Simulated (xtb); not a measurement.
xtb input (GFN2-xTB):

```bash
xtb mol.xyz --gfn 2 --sp --chrg 1 --uhf 1
```
mol.xyz:
```
2

I     -0.00000000    -0.00000000    -0.99424154
Br     0.00000000     0.00000000     1.50556576
```

Output:

```
           -------------------------------------------------
          |                Calculation Setup                |
           -------------------------------------------------

           -------------------------------------------------
          |                 G F N 2 - x T B                 |
           -------------------------------------------------

        Reference                      10.1021/acs.jctc.8b01176
      * Hamiltonian:
        H0-scaling (s, p, d)           1.850000    2.230000    2.230000
        zeta-weighting                 0.500000
      * Dispersion:
        s8                             2.700000
        a1                             0.520000
        a2                             5.000000
        s9                             5.000000
      * Repulsion:
        kExp                           1.500000    1.000000
        rExp                           1.000000
      * Coulomb:
        alpha                          2.000000
        third order                    shell-resolved
        anisotropic                    true
        a3                             3.000000
        a5                             4.000000
        cn-shift                       1.200000
        cn-exp                         4.000000
        max-rad                        5.000000

          ...................................................
          :                      SETUP                      :
          :.................................................:
          :  # basis functions                  20          :
          :  # atomic orbitals                  18          :
          :  # shells                            6          :
          :  # electrons                        13          :
          :  max. iterations                   250          :
          :  Hamiltonian                  GFN2-xTB          :
          :  restarted?                      false          :
          :  GBSA solvation                  false          :
          :  PC potential                    false          :
          :  electronic temp.          300.0000000     K    :
          :  accuracy                    1.0000000          :
          :  -> integral cutoff          0.2500000E+02      :
          :  -> integral neglect         0.1000000E-07      :
          :  -> SCF convergence          0.1000000E-05 Eh   :
          :  -> wf. convergence          0.1000000E-03 e    :
          :  Broyden damping             0.4000000          :
          :  net charge                          1          :
          :  unpaired electrons                  1          :
          ...................................................

 iter      E             dE          RMSdq      gap      omega  full diag
   1     -7.2151873 -0.721519E+01  0.134E+01    2.63       0.0  T
   2     -7.0790188  0.136169E+00  0.211E+01    2.30       1.0  T
   3     -7.2350432 -0.156024E+00  0.111E+01    2.60       1.0  T
   4     -7.2230505  0.119927E-01  0.712E+00    2.49       1.0  T
   5     -7.3382726 -0.115222E+00  0.114E+00    2.70       1.0  T
   6     -7.3388825 -0.609837E-03  0.899E-01    2.72       1.0  T
   7     -7.3389367 -0.542624E-04  0.299E-01    2.72       1.0  T
   8     -7.3388915  0.452539E-04  0.433E-01    2.71       1.0  T
   9     -7.3387791  0.112367E-03  0.668E-01    2.71       1.0  T
  10     -7.3389052 -0.126133E-03  0.292E-01    2.71       1.0  T
  11     -7.3388951  0.101304E-04  0.249E-01    2.72       1.0  T
  12     -7.3389814 -0.863317E-04  0.494E-02    2.72       1.4  T
  13     -7.3389832 -0.171965E-05  0.274E-02    2.72       2.6  T
  14     -7.3389839 -0.762898E-06  0.179E-03    2.72      39.5  T
  15     -7.3389839 -0.371558E-08  0.589E-05    2.72    1200.4  T
  16     -7.3389839 -0.168932E-11  0.333E-05    2.72    2121.8  T

   *** convergence criteria satisfied after 16 iterations ***

         #    Occupation            Energy/Eh            Energy/eV
      -------------------------------------------------------------
         1        2.0000           -1.1135232             -30.3005
         2        2.0000           -1.0527036             -28.6455
         3        2.0000           -0.8190323             -22.2870
         4        2.0000           -0.7747330             -21.0816
         5        2.0000           -0.7747330             -21.0816
         6        1.5000           -0.7292988             -19.8452
         7        1.5000           -0.7292988             -19.8452 (HOMO)
         8                         -0.6294143             -17.1272 (LUMO)
         9                         -0.3338290              -9.0839
        10                         -0.3338290              -9.0839
        11                         -0.3133503              -8.5267
        12                         -0.3133503              -8.5267
       ...                                ...                  ...
        18                          0.3622080               9.8562
      -------------------------------------------------------------
                  HL-Gap            0.0998845 Eh            2.7180 eV
             Fermi-level           -0.7043276 Eh          -19.1657 eV

 SCC (total)                   0 d,  0 h,  0 min,  0.002 sec
 SCC setup                      ...        0 min,  0.000 sec (  3.146%)
 Dispersion                     ...        0 min,  0.000 sec (  0.799%)
 classical contributions        ...        0 min,  0.000 sec (  0.510%)
 integral evaluation            ...        0 min,  0.000 sec ( 17.103%)
 iterations                     ...        0 min,  0.001 sec ( 60.939%)
 molecular gradient             ...        0 min,  0.000 sec ( 14.826%)
 printout                       ...        0 min,  0.000 sec (  2.347%)

         :::::::::::::::::::::::::::::::::::::::::::::::::::::
         ::                     SUMMARY                     ::
         :::::::::::::::::::::::::::::::::::::::::::::::::::::
         :: total energy              -7.335659307873 Eh    ::
         :: gradient norm              0.027815526883 Eh/a0 ::
         :: HOMO-LUMO gap              2.717995093059 eV    ::
         ::.................................................::
         :: SCC energy                -7.338983919690 Eh    ::
         :: -> isotropic ES            0.144109800563 Eh    ::
         :: -> anisotropic ES          0.003489256190 Eh    ::
         :: -> anisotropic XC         -0.000646533800 Eh    ::
         :: -> dispersion             -0.001031753320 Eh    ::
         :: repulsion energy           0.003324611817 Eh    ::
         :: add. restraining           0.000000000000 Eh    ::
         :: total charge               1.000000000000 e     ::
         :::::::::::::::::::::::::::::::::::::::::::::::::::::

           -------------------------------------------------
          |                Property Printout                |
           -------------------------------------------------

    * Orbital Energies and Occupations

         #    Occupation            Energy/Eh            Energy/eV
      -------------------------------------------------------------
         1        2.0000           -1.1135232             -30.3005
         2        2.0000           -1.0527036             -28.6455
         3        2.0000           -0.8190323             -22.2870
         4        2.0000           -0.7747330             -21.0816
         5        2.0000           -0.7747330             -21.0816
         6        1.5000           -0.7292988             -19.8452
         7        1.5000           -0.7292988             -19.8452 (HOMO)
         8                         -0.6294143             -17.1272 (LUMO)
         9                         -0.3338290              -9.0839
        10                         -0.3338290              -9.0839
Note: The following floating-point exceptions are signalling: IEEE_DENORMAL
normal termination of xtb
        11                         -0.3133503              -8.5267
        12                         -0.3133503              -8.5267
        13                         -0.2689520              -7.3186
        14                         -0.2689520              -7.3186
        15                         -0.2387331              -6.4963
        16                         -0.2295987              -6.2477
        17                         -0.2295987              -6.2477
        18                          0.3622080               9.8562
      -------------------------------------------------------------
                  HL-Gap            0.0998845 Eh            2.7180 eV
             Fermi-level           -0.7043276 Eh          -19.1657 eV

     #   Z          covCN         q      C6AA      α(0)
     1  53 I        0.932     0.539   334.864    31.590
     2  35 Br       0.932     0.461   172.758    21.192

 Mol. C6AA /au·bohr⁶  :        987.810484
 Mol. C8AA /au·bohr⁸  :      78274.269970
 Mol. α(0) /au        :         52.781821

Wiberg/Mayer (AO) data.
largest (>0.10) Wiberg bond orders for each atom

 ---------------------------------------------------------------------------
     #   Z sym  total        # sym  WBO       # sym  WBO       # sym  WBO
 ---------------------------------------------------------------------------
     1  53 I    1.464 --     2 Br   1.464
     2  35 Br   1.464 --     1 I    1.464
 ---------------------------------------------------------------------------

Topologies differ in total number of bonds
Writing topology from bond orders to xtbtopo.mol

molecular dipole:
                 x           y           z       tot (Debye)
 q only:        0.000       0.000       0.298
   full:        0.000      -0.000      -0.098       0.249
molecular quadrupole (traceless):
                xx          xy          yy          xz          yz          zz
 q only:       -2.817       0.000      -2.817       0.000       0.000       5.634
  q+dip:       -1.260       0.000      -1.260       0.000       0.000       2.521
   full:       -1.989      -0.000      -1.989       0.000       0.000       3.978

           -------------------------------------------------
          | TOTAL ENERGY               -7.335659307873 Eh   |
          | GRADIENT NORM               0.027815526883 Eh/α |
          | HOMO-LUMO GAP               2.717995093059 eV   |
           -------------------------------------------------

------------------------------------------------------------------------
------------------------------------------------------------------------
 total:
 SCF:
```
